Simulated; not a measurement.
The numbers below are computed, except where a source is named.
Effect of the nuclear size on neutral flerovium, [Rn] 5f14 6d10 7s2 7p2. Code: a radial shooting solver on a logarithmic mesh with Libxc functionals. Model: Dirac Kohn-Sham, exchange-only LDA, spin-unpolarised, spherical densities, finite nucleus; open shells are shared between the two j in proportion to 2j + 1; Fermi nuclear charge, rms radius 6.1 fm. The rms radius is varied about that value; shifts are against it.

| rms radius (fm) | total energy shift (eV) | density at nucleus (e/bohr^3) | 1s1/2 shift (meV) | 2s1/2 shift (meV) | 6s1/2 shift (meV) | 6p1/2 shift (meV) | 7s1/2 shift (meV) | 7p1/2 shift (meV) | 7p3/2 shift (meV) |
|---|---|---|---|---|---|---|---|---|---|
| 5.359 | -761 | 4.739e+07 | -268000 | -58600 | -309 | -46.7 | -39.8 | -2.13 | 1.73 |
| 5.6397 | -475 | 4.509e+07 | -167000 | -36500 | -193 | -29.2 | -24.8 | -1.33 | 1.08 |
| 6.1036 | 0 | 4.175e+07 | 0.000 | 0.000 | 0.000 | 0.000 | 0.000 | 0.000 | 0.000 |
| 6.4637 | 369 | 3.949e+07 | 130000 | 28400 | 150 | 22.8 | 19.3 | 1.04 | -0.844 |
| 7.3365 | 1270 | 3.489e+07 | 446000 | 97200 | 512 | 78.6 | 65.9 | 3.60 | -2.90 |

Slopes of the eigenvalues against <r^2> in GHz/fm^2, as finite differences over the two radii next to the reference (eigenvalue slopes, not the field-shift constants of lines): 1s1/2 7200000, 2s1/2 1570000, 6s1/2 8300, 6p1/2 1260, 7s1/2 1070, 7p1/2 57.4, 7p3/2 -46.7.

Timing: 5 timed runs behind this needed 0.18 to 0.2 s of wall time each (median 0.19 s), on one thread (processor not recorded).
